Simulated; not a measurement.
All-electron atom: Rg in [Rn] 5f14 6d10 7s1 (a chosen configuration; the ground configuration is not known). Method: scalar-relativistic Kohn-Sham, PBE, spin-unpolarised, spherical densities, point nucleus; computed with a radial shooting solver on a logarithmic mesh with Libxc functionals.

Local quantities along the radius. ELF = 1/(1 + alpha^2) is the electron localisation function; alpha = (tau - tau_W)/tau_unif compares the Pauli kinetic energy density with that of the uniform gas; r v_xc is r times the local exchange-correlation potential (hartree bohr); -r V(r) is the screened charge that the Kohn-Sham potential presents (atomic units); s = |grad rho|/(2 (3 pi^2)^(1/3) rho^(4/3)) is the reduced gradient. tau is taken from the large components.

| r (bohr) | ELF | alpha | r v_xc | -r V(r) | s |
|---|---|---|---|---|---|
| 0.000616 | 1.000 | 0.01166 | -0.1805 | 110.5 | 1.240 |
| 0.0007172 | 1.000 | 0.01307 | -0.1907 | 110.4 | 1.147 |
| 0.0008416 | 1.000 | 0.01484 | -0.2028 | 110.3 | 1.062 |
| 0.0009797 | 1.000 | 0.01690 | -0.2159 | 110.2 | 0.9924 |
| 0.00115 | 1.000 | 0.01957 | -0.2315 | 110.0 | 0.9297 |
| 0.001338 | 0.999 | 0.02275 | -0.2479 | 109.8 | 0.8796 |
| 0.001571 | 0.999 | 0.02702 | -0.2671 | 109.6 | 0.8360 |
| 0.001829 | 0.999 | 0.03229 | -0.2868 | 109.4 | 0.8028 |
| 0.002146 | 0.998 | 0.03967 | -0.3091 | 109.1 | 0.7762 |
| 0.002498 | 0.998 | 0.04918 | -0.3313 | 108.8 | 0.7585 |
| 0.002932 | 0.996 | 0.06311 | -0.3556 | 108.4 | 0.7476 |
| 0.003413 | 0.993 | 0.08198 | -0.3789 | 108.0 | 0.7446 |
| 0.004005 | 0.988 | 0.1111 | -0.4029 | 107.5 | 0.7487 |
| 0.004662 | 0.977 | 0.1528 | -0.4247 | 106.9 | 0.7589 |
| 0.005471 | 0.954 | 0.2203 | -0.4457 | 106.2 | 0.7746 |
| 0.00637 | 0.907 | 0.3203 | -0.4630 | 105.5 | 0.7907 |
| 0.007475 | 0.811 | 0.4834 | -0.4783 | 104.7 | 0.8012 |
| 0.008702 | 0.664 | 0.7115 | -0.4902 | 103.8 | 0.7924 |
| 0.01021 | 0.490 | 1.021 | -0.5007 | 102.7 | 0.7448 |
| 0.01189 | 0.371 | 1.301 | -0.5106 | 101.5 | 0.6499 |
| 0.01395 | 0.331 | 1.421 | -0.5297 | 100.1 | 0.5100 |
| 0.01624 | 0.375 | 1.290 | -0.5709 | 98.62 | 0.3825 |
| 0.01906 | 0.495 | 1.010 | -0.6410 | 96.90 | 0.3014 |
| 0.02219 | 0.629 | 0.7679 | -0.7177 | 95.06 | 0.2856 |
| 0.02604 | 0.727 | 0.6128 | -0.7917 | 92.90 | 0.3170 |
| 0.03031 | 0.756 | 0.5675 | -0.8457 | 90.63 | 0.3727 |
| 0.03557 | 0.713 | 0.6350 | -0.8787 | 87.98 | 0.4384 |
| 0.04141 | 0.588 | 0.8379 | -0.8869 | 85.22 | 0.4796 |
| 0.0486 | 0.418 | 1.179 | -0.8820 | 82.05 | 0.4514 |
| 0.05657 | 0.347 | 1.372 | -0.8969 | 78.79 | 0.3360 |
| 0.06639 | 0.424 | 1.166 | -0.9862 | 75.12 | 0.2153 |
| 0.07729 | 0.582 | 0.8479 | -1.114 | 71.42 | 0.1977 |
| 0.0907 | 0.688 | 0.6731 | -1.216 | 67.26 | 0.2655 |
| 0.1056 | 0.667 | 0.7061 | -1.249 | 63.09 | 0.3595 |
| 0.1239 | 0.504 | 0.9927 | -1.218 | 58.50 | 0.4202 |
| 0.1442 | 0.348 | 1.367 | -1.177 | 54.00 | 0.3456 |
| 0.1693 | 0.395 | 1.236 | -1.262 | 49.23 | 0.1893 |
| 0.1971 | 0.586 | 0.8398 | -1.426 | 44.71 | 0.1716 |
| 0.2313 | 0.700 | 0.6540 | -1.531 | 39.97 | 0.2772 |
| 0.2692 | 0.656 | 0.7239 | -1.502 | 35.59 | 0.4193 |
| 0.3159 | 0.441 | 1.126 | -1.364 | 31.15 | 0.5199 |
| 0.3678 | 0.291 | 1.560 | -1.247 | 27.10 | 0.4008 |
| 0.4316 | 0.425 | 1.162 | -1.358 | 23.16 | 0.2103 |
| 0.5025 | 0.618 | 0.7858 | -1.494 | 19.59 | 0.2309 |
| 0.5897 | 0.640 | 0.7498 | -1.534 | 16.08 | 0.3429 |
| 0.6865 | 0.552 | 0.9011 | -1.477 | 13.08 | 0.4393 |
| 0.8056 | 0.454 | 1.097 | -1.386 | 10.37 | 0.4820 |
| 0.9378 | 0.443 | 1.122 | -1.331 | 8.201 | 0.4728 |
| 1.101 | 0.504 | 0.9911 | -1.305 | 6.318 | 0.4759 |
| 1.281 | 0.551 | 0.9032 | -1.274 | 4.848 | 0.5204 |
| 1.503 | 0.542 | 0.9193 | -1.217 | 3.607 | 0.5955 |
| 1.75 | 0.498 | 1.005 | -1.148 | 2.696 | 0.6821 |
| 2.054 | 0.440 | 1.128 | -1.065 | 1.984 | 0.7986 |
| 2.391 | 0.379 | 1.279 | -0.9746 | 1.494 | 0.9593 |
| 2.806 | 0.300 | 1.528 | -0.8601 | 1.120 | 1.220 |
| 3.267 | 0.208 | 1.953 | -0.7329 | 0.8545 | 1.605 |
| 3.834 | 0.113 | 2.803 | -0.6054 | 0.6536 | 2.240 |
| 4.463 | 0.049 | 4.407 | -0.5184 | 0.5358 | 3.220 |
| 5.237 | 0.015 | 8.091 | -0.4405 | 0.4455 | 5.025 |
| 6.097 | 0.004 | 16.68 | -0.3445 | 0.3457 | 8.233 |
| 7.155 | 0.001 | 42.63 | -0.2313 | 0.2315 | 15.01 |
| 8.329 | 0.000 | 125.4 | -0.1401 | 0.1402 | 28.85 |

On this mesh the ELF has minima near r = 0.014, 0.057, 0.14, 0.37, 0.94 bohr, which separate the shells, and maxima near 0.030 (0.76), 0.091 (0.69), 0.23 (0.70), 0.59 (0.64), 1.3 (0.55).

Self-consistent cycle (total energy in hartree, residual of the potential): 1: -45923.02378, 2e+01; 2: -45927.87261, 1e+01; 3: -45925.15752, 2e+00; 4: -45924.01923, 2e-01; 5: -45924.03922, 1e-02; 6: -45924.04115, 4e-03; 7: -45924.04281, 2e-03; 8: -45924.04293, 9e-04; 9: -45924.04294, 3e-04; 10: -45924.04294, 2e-05; 11: -45924.04294, 8e-06; 12: -45924.04294, 1e-07; 13: -45924.04294, 3e-08; 14: -45924.04294, 5e-10.

Cost: the run behind this needed 0.21 s on one thread of Arm Neoverse V2. The host was shared with other jobs, which can slow a run.
